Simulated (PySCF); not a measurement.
Hirshfeld charges from PBE0/pcSseg-1 densities (PySCF) at GFN2-xTB geometries, gas phase, one conformer each. Species are given as SMILES. The Hirshfeld scheme weights the molecular density at each point by an atom's share of the summed free-atom densities.

Question: Rank these species by the highest charge on any of their hydrogens, lowest value first.
A. `C=C(CC1=CC1)OC`
B. `C#C[SiH2]/C=C\S[SiH3]`
C. `C(C)N[Si@H](C(F)(F)F)NC`
D. `C=C(C)CCCl`

Answer: D (+0.048 e), A (+0.068 e), B (+0.096 e), C (+0.115 e).

Question: Rank these species by the lowest charge on any of their atoms, highest value first.
A. `CCN[Si@@H](NC)C(F)(F)F`
B. `ClC1CCCC1`
C. `C=C(C)CCCl`
D. `C=C(CC1=CC1)OC`

Answer: B (-0.077 e), C (-0.116 e), D (-0.163 e), A (-0.246 e).

For each of these, name the hydrogen and the heavy atom of highest charge and the atom of lowest charge, and give the mean charge of the hydrogens: `[CH3:1][C:2]1=[CH:3][O:4][CH:5]=[C:6]([CH3:7])[CH2:8]1`; `[Cl:1][CH:2]1[CH2:3][CH2:4][CH2:5][CH2:6]1`; `[CH2:1]=[C:2]([CH2:3][C:4]1=[CH:5][CH2:6]1)[O:7][CH3:8]`; `[CH3:1][CH2:2][NH:3][Si@@H:4]([NH:5][CH3:6])[C:7]([F:8])([F:9])[F:10]`; `[CH:1]#[C:2][SiH2:3]/[CH:4]=[CH:5]\[S:6][SiH3:7]`; `[CH2:1]=[C:2]([CH3:3])[CH2:4][CH2:5][Cl:6]`.

```csv
SMILES,H of highest charge,its q (e),heavy atom of highest charge,its q (e),atom of lowest charge,its q (e),mean q of all H (e)
CC1=COC=C(C)C1,H on C3 or H on C5 (vinylic hydrogen),+0.052,C5 or C3 (vinylic carbon bearing oxygen),+0.004,C1 or C7 (allylic carbon),-0.116,+0.044
ClC1CCCC1,"H on C2, H on C6 or H on C3",+0.044,C2 (sp3 C–Cl carbon),+0.015,C6 or C3 (ring CH2 carbon),-0.077,+0.039
C=C(CC1=CC1)OC,H on C5 (vinylic hydrogen),+0.068,C2 (vinylic carbon bearing oxygen),+0.081,C1 (terminal =CH2 carbon),-0.163,+0.045
CCN[Si@@H](NC)C(F)(F)F,H on N5 or H on N3 (N–H hydrogen),+0.115,Si4 (SiH silicon),+0.390,N5 (silicon-bound nitrogen),-0.246,+0.042
C#C[SiH2]/C=C\S[SiH3],H on C1 (alkyne hydrogen),+0.096,Si3 (SiH2 silicon),+0.340,C4 (alkene CH carbon),-0.158,-0.018
C=C(C)CCCl,H on C3 or H on C5,+0.048,C2 (fully substituted alkene carbon),+0.019,C3 (allylic carbon),-0.116,+0.044
```

'Or' marks atoms within 0.002 e of each other.

Timing: 6 timed runs behind this (PBE0/pcSseg-1 NMR shielding; inputs of 15 to 21 atoms) took 17 to 96 s of wall time each (median 44 s), on one thread of Arm Neoverse V1 or Intel Xeon Platinum 8259CL (where recorded). Some hosts were shared with other jobs, which can slow a run.
